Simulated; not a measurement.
Reaction (redistribution): `FB(F)[SeH]` + `O=[CH][GaH2]` → `O=CB(F)F` + `[GaH2][SeH]`

Computed with an electronic-structure code on PBE0-D4/def2-TZVP structures; ΔE is electronic, products minus reactants. CCSD(T)/CBS adds triple-zeta CCSD(T) − MP2 to the extrapolated MP2 energy (def2 sets, frozen cores). DFT in def2-TZVPP. For Ga, Se outer-core shells are correlated without core-valence functions, which leaves a few kJ/mol of doubt a bond. Scalar relativity is left out up to krypton. One conformer a species, not always the lowest.

```json
{"level": "r2SCAN0-D4", "ΔE (eV)": "-0.77"}
{"level": "revPBE", "ΔE (eV)": "-0.66"}
{"level": "SCS-MP2/def2-TZVPP", "ΔE (eV)": "-0.77"}
{"level": "HF/CBS(def2)", "ΔE (eV)": "-0.92"}
```

Question: What does CCSD(T)/CBS give? (An estimate is asked.)

Answer: The calculation gave: -0.77 eV. The listed levels differ from it by 0.00, 0.11, 0.00, -0.15 eV.

Largest T1 diagnostic among the species: 0.017.

From r2SCAN to r2SCAN0 (25 % exact exchange), in def2-TZVPP and without D4, ΔE moves by −0.07 eV. In def2-TZVPP, CCSD(T) changes the Hartree–Fock value by +0.16 eV (the triples alone add +0.03 eV) and MP2 changes it by +0.17 eV. At CCSD(T), def2-SVP lies −0.07 eV from the extrapolated value and def2-TZVPP +0.00 eV.

CCSD(T)/CBS has its own doubt, a few kJ/mol and more with outer-core shells, so smaller differences from it don't rank the levels.

Wall-clock times of runs on species here (5 to 6 atoms): PBE0-D4/def2-TZVPP single point (4 runs), 0.85 to 2 s each; r2SCAN0-D4/def2-TZVPP single point (4 runs), 1.4 to 4 s each; PBE0-D4/def2-TZVP relaxation (4 runs), 9.5 to 32 s each; PBE0-D4/def2-TZVP vibrational analysis (4 runs), 29 to 58 s each. They ran on 2 threads of AMD EPYC 9R45 or Arm Neoverse V1 (where recorded). Some hosts were shared, so the times are rough. The program was a development build.
